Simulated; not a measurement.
Correlation energies from several functionals, in hartree. Species: Mg2+ [Ne]; Am [Rn] 5f7 7s2; Si4+ [Ne]; Tl3+ [Xe] 4f14 5d10; Li+ [He]. Method: non-relativistic Kohn-Sham, LDA (Slater exchange, Perdew-Wang correlation), spin-polarised, spherical densities, point nucleus; computed with a radial shooting solver on a logarithmic mesh with Libxc functionals. Every spin shell is full or empty, so the densities are truly spherical. Functionals are evaluated on that one density, not self-consistently.

functional      Mg2+       Am      Si4+     Tl3+        Li+
PW92        -0.81711  -10.017  -0.87642  -8.3068   -0.13364
VWN5        -0.82130  -10.057  -0.88095  -8.3408   -0.13428
PZ          -0.81413  -10.021  -0.87376  -8.3136   -0.13302
Wigner      -0.52798  -5.0438  -0.53529  -4.2509   -0.10126
Chachiyo    -0.80176  -9.9057  -0.86163  -8.2180   -0.13038
PBE         -0.37332  -5.9711  -0.38940  -4.8926  -0.044172
PBEsol      -0.43975  -6.6656  -0.45953  -5.4693  -0.055998
LYP         -0.41143  -5.1587  -0.42887  -4.3066  -0.047561
P86         -0.41721  -6.7017  -0.44357  -5.4869  -0.044726
AM05        -0.73655  -9.4712  -0.79129  -7.8348   -0.11639
OP (B88)    -0.41205  -5.0648  -0.43394  -4.2395  -0.060317
TPSS        -0.37665  -5.9690  -0.39279  -4.8902  -0.045266
revTPSS     -0.38628  -6.0174  -0.40162  -4.9278  -0.048015
SCAN        -0.36466  -6.0435  -0.37846  -4.9046  -0.040184
r2SCAN      -0.36767  -6.0554  -0.38206  -4.9183  -0.040184

Cost: 5 timed runs behind this took 0.06 to 0.35 s of wall time each (median 0.1 s), on one thread (processor not recorded).
